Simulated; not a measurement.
Consider the ligand exchange at the Sn–C bond: `C=C[CH2][SnH3]` + `OCS` → `SC[O][SnH3]` + `C=CC`.

Program: an electronic-structure code. Geometries: PBE0-D4/def2-TZVP. ΔE: electronic, gas phase. CBS: MP2 limit from def2 TZ/QZ plus the TZ coupled-cluster correction, frozen cores. DFT in def2-TZVPP. B3LYP here is the variant with VWN-RPA as its local correlation; programs differ in this. def2 core potentials past Kr. For Sn outer-core shells are correlated without core-valence functions, which leaves a few kJ/mol of doubt a bond. One conformer a species, not always the lowest.

```csv
level,ΔE (kJ/mol),difference from CCSD(T)/CBS
PBE-D4,-53.2,0.7
r2SCAN-D4,-59.0,-5.1
B3LYP-D4,-57.9,-4.0
ωB97X-V,-57.4,-3.5
ωB97M-V,-54.6,-0.7
B2PLYP,-56.2,-2.3
PBE,-52.2,1.7
r2SCAN,-58.9,-5.0
PBE0,-49.3,4.6
B3LYP,-56.1,-2.2
HF/def2-TZVPP,-59.2,-5.3
CCSD/def2-TZVPP,-49.7,4.2
CCSD(T)/def2-TZVPP,-50.7,3.2
HF/def2-QZVPP,-60.1,-6.2
SCS-MP2/def2-QZVPP,-54.8,-0.9
HF/CBS(def2),-60.3,-6.4
CCSD(T)/CBS,-53.9,0
```

Largest T1 diagnostic among the species: 0.014.

In def2-TZVPP, CCSD(T) changes the Hartree–Fock value by +8.6 kJ/mol (the triples alone add −1.0 kJ/mol) and MP2 changes it by +10.4 kJ/mol.

CCSD(T)/CBS has its own doubt, a few kJ/mol and more with outer-core shells, so smaller differences from it don't rank the levels.

Wall times of runs on species here (7 to 12 atoms): PBE-D4/def2-TZVPP single point (4 runs), 1.1 to 2.5 s each; CCSD(T)/def2-TZVPP single point (4 runs), 11 s to 2.9 min each. They ran on 2 to 4 threads of Arm Neoverse V1 or Intel Xeon Platinum 8488C (where recorded). Some hosts were shared, and the program was a development build.
